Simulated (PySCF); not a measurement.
Bonding in `O=CCC1=C(CCS)[SiH2]C1`

C₇H₁₂OSSi.
Atom-mapped SMILES: `[O:1]=[CH:2][CH2:3][C:4]1=[C:5]([CH2:6][CH2:7][SH:8])[SiH2:9][CH2:10]1` (hydrogens: H11 on C2; H12, H13 on C3; H14, H15 on C6; H16, H17 on C7; H18 on S8; H19, H20 on Si9; H21, H22 on C10)

Cartesian coordinates in Å at the GFN2-xTB level; atoms count from 1:
```xyz
22
C7H12OSSi angstrom
O      0.3238    1.7145    1.9795
C     -0.6695    2.0738    1.4133
C     -1.3678    1.3247    0.3083
C     -0.9027   -0.0892    0.2113
C     -0.1577   -0.7245   -0.7076
C      0.4592   -0.2139   -1.9660
C      1.9622   -0.0019   -1.7983
S      2.3628    1.4620   -0.7812
Si    -0.1520   -2.3701    0.2325
C     -1.1879   -1.1255    1.2729
H     -1.1574    3.0345    1.6703
H     -2.4455    1.3686    0.4940
H     -1.1667    1.8732   -0.6179
H     -0.0014    0.7273   -2.2794
H      0.3109   -0.9486   -2.7629
H      2.4283   -0.8752   -1.3412
H      2.4347    0.1976   -2.7597
H      1.7365    1.0639    0.3237
H     -0.8866   -3.4775   -0.3751
H      1.1094   -2.8152    0.8180
H     -2.2510   -1.3314    1.3959
H     -0.7919   -0.8475    2.2483
```

Bond orders from the PBE0/pcSseg-1 density (PySCF). Isolated species at its GFN2-xTB geometry (one conformer only).

Task: How far do the computed orders between heavy atoms stray from the drawn ones?

Result: The largest departure is 0.194, at C4–C5 (drawn double, 1.806).

Task: Give the Mayer order of every bond, beside its length.

Result: 
```json
{"bond": "O1–C2", "drawn as": "double", "length (Å)": "1.198", "Mayer order": "1.997"}
{"bond": "C2–C3", "drawn as": "single", "length (Å)": "1.507", "Mayer order": "0.981"}
{"bond": "C3–C4", "drawn as": "single", "length (Å)": "1.492", "Mayer order": "1.028"}
{"bond": "C4–C5", "drawn as": "double", "length (Å)": "1.343", "Mayer order": "1.806"}
{"bond": "C5–C6", "drawn as": "single", "length (Å)": "1.492", "Mayer order": "1.027"}
{"bond": "C6–C7", "drawn as": "single", "length (Å)": "1.527", "Mayer order": "1.007"}
{"bond": "C7–S8", "drawn as": "single", "length (Å)": "1.827", "Mayer order": "1.030"}
{"bond": "C5–Si9", "drawn as": "single", "length (Å)": "1.895", "Mayer order": "0.922"}
{"bond": "Si9–C10", "drawn as": "single", "length (Å)": "1.925", "Mayer order": "0.921"}
{"bond": "C10–C4", "drawn as": "single", "length (Å)": "1.511", "Mayer order": "1.020"}
{"bond": "C2–H11", "drawn as": "single", "length (Å)": "1.108", "Mayer order": "0.938"}
{"bond": "C3–H12", "drawn as": "single", "length (Å)": "1.094", "Mayer order": "0.918"}
{"bond": "C3–H13", "drawn as": "single", "length (Å)": "1.095", "Mayer order": "0.902"}
{"bond": "C6–H14", "drawn as": "single", "length (Å)": "1.094", "Mayer order": "0.935"}
{"bond": "C6–H15", "drawn as": "single", "length (Å)": "1.094", "Mayer order": "0.930"}
{"bond": "C7–H16", "drawn as": "single", "length (Å)": "1.090", "Mayer order": "0.936"}
{"bond": "C7–H17", "drawn as": "single", "length (Å)": "1.090", "Mayer order": "0.949"}
{"bond": "S8–H18", "drawn as": "single", "length (Å)": "1.331", "Mayer order": "0.896"}
{"bond": "Si9–H19", "drawn as": "single", "length (Å)": "1.461", "Mayer order": "0.928"}
{"bond": "Si9–H20", "drawn as": "single", "length (Å)": "1.460", "Mayer order": "0.930"}
{"bond": "C10–H21", "drawn as": "single", "length (Å)": "1.090", "Mayer order": "0.937"}
{"bond": "C10–H22", "drawn as": "single", "length (Å)": "1.089", "Mayer order": "0.936"}
```

Bonds between the same two heavy elements. C–C: lowest C2–C3 (0.981, 1.507 Å), highest C4–C5 (1.806, 1.343 Å); in 2 of the 15 pairs the longer bond (by over 0.003 Å) has the higher order (by 0.02 or more). C–Si: all 2 within 0.02 of one another (0.921 to 0.922).

Task: Sum the orders of all bonds at each heavy atom with more than one neighbour and set the sums beside the valence in the SMILES.

Result: C2 3.916 (drawn 4), C3 3.829 (drawn 4), C4 3.854 (drawn 4), C5 3.755 (drawn 4), C6 3.899 (drawn 4), C7 3.922 (drawn 4), S8 1.926 (drawn 2), Si9 3.701 (drawn 4), C10 3.814 (drawn 4). Orders between atoms that aren't bonded are not in these sums.

For a closed shell the Mayer order of atoms A and B is Σ (PS)μν (PS)νμ over the basis functions μ on A and ν on B, with P the density and S the overlap matrix.

The PBE0/pcSseg-1 NMR shielding run behind this (22 atoms in its input) took 2 min of wall time on one thread of Arm Neoverse N1, with a peak memory of 1.1 GiB. The host was shared, so the time is rough.
